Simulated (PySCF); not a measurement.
**Orbital picture of GeAt**

M06-L at R = 2.633 Å; Ge def2-SVP, At def2-SVP with ECP60; scalar-relativistic core potentials (PySCF 2.14). State: ²Π (doublet), unpaired electrons π ↑. Only the outer orbitals are listed, counted within each symmetry, core potentials removing the inner ones.

| spin | orbital | occ. | ε (eV) | on Ge (%) | main shells (%) |
| --- | --- | --- | --- | --- | --- |
| α | 10σ | 1 | -19.39 | 5 | 95 At s |
| α | 11σ | 1 | -12.30 | 84 | 84 Ge s, 12 At p |
| α | 12σ | 1 | -7.13 | 41 | 59 At p, 28 Ge p, 12 Ge s |
| α | 6π | 1 | -6.67 | 12 | 88 At p, 12 Ge p |
| α | 6π | 1 | -6.60 | 17 | 82 At p, 17 Ge p |
| α | 7π | 1 | -4.07 | 82 | 82 Ge p, 17 At p |
| α | 7π | 0 | -3.65 | 87 | 87 Ge p, 12 At p |
| α | 13σ | 0 | -1.39 | 71 | 70 Ge p, 27 At p |
| α | 14σ | 0 | 3.45 | 96 | 90 Ge s |
| β | 10σ | 1 | -19.34 | 4 | 95 At s |
| β | 11σ | 1 | -11.65 | 81 | 80 Ge s, 16 At p |
| β | 12σ | 1 | -6.91 | 43 | 57 At p, 26 Ge p, 16 Ge s |
| β | 6π | 1 | -6.63 | 11 | 89 At p, 10 Ge p |
| β | 6π | 1 | -6.36 | 8 | 92 At p |
| β | 7π | 0 | -3.40 | 89 | 89 Ge p, 10 At p |
| β | 7π | 0 | -2.81 | 91 | 91 Ge p |
| β | 13σ | 0 | -1.16 | 72 | 71 Ge p, 26 At p |

Task: Which are the highest filled and the lowest empty level, where do they sit, and how wide is the gap?

Result: Highest filled α 7π at -4.07 eV (in %: 82 Ge p, 17 At p); lowest empty α 7π at -3.65 eV (in %: 87 Ge p, 12 At p); the gap at M06-L is 0.42 eV. Both belong to one degenerate shell, split only by its one-sided filling, so this is no excitation gap.

```json
{"bond order (Mayer)": "1.39", "⟨S²⟩": "0.753", "charge on Ge (Mulliken, basis-dependent)": "0.11", "charge on Ge (Löwdin, basis-dependent)": "-0.03", "dipole moment (positive dipole means Ge(−)At(+))": "-0.58 D"}
```

Spin–orbit coupling is left out, which matters for elements this heavy, above all for dissociation energies. The state was picked by a PBE0 search and need not be the measured ground state.
